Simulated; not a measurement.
The numbers below are computed, except where a source is named.
Excited configurations of Ac III: one electron is placed in a higher orbital outside [Rn]. The ground configuration is [Rn] 7s1. Level of theory: non-relativistic Kohn-Sham, TPSS, spin-polarised, spherical densities, point nucleus; open shells are filled with parallel spins first (spin-orbit coupling, left out, can overturn this in heavy ions); meta-GGA in the generalised Kohn-Sham scheme; relativity is left out, which matters for an element this heavy (a radial shooting solver on a logarithmic mesh with Libxc functionals). Excitation = E - E(ground); binding = E(ion) - E, where the ion is the core of charge +3; n* = 3/sqrt(2 binding) in atomic units, and the quantum defect is n - n*.

outer orbital  excitation (eV)  binding (eV)     n*  quantum defect  eigenvalue (eV)  <r> (bohr)
5f                      -4.063        19.803  2.487           2.513          -13.820       1.630
6d                      -2.548        18.288  2.588           3.412          -14.500       2.788
6f                       8.005         7.735  3.979           2.021           -6.273       6.115
7p                       2.919        12.822  3.090           3.910          -10.954       4.744
7d                       6.786         8.954  3.698           3.302           -7.560       6.258
7f                      10.551         5.190  4.857           2.143           -4.305       10.29

The Delta-SCF ionisation energy is 15.740 eV (NIST Atomic Spectra Database: 17.44 eV, semi-empirical). Self-interaction in the functional shifts the binding energies and quantum defects, so they are the method's values and not measured ones. Relativity is left out here, which matters for elements this heavy. A negative excitation energy means that this level of theory puts the configuration below the NIST ground configuration.

Time and hardware: 8 timed runs behind this took 0.17 to 0.34 s of wall time each (median 0.2 s), on one thread (processor not recorded).
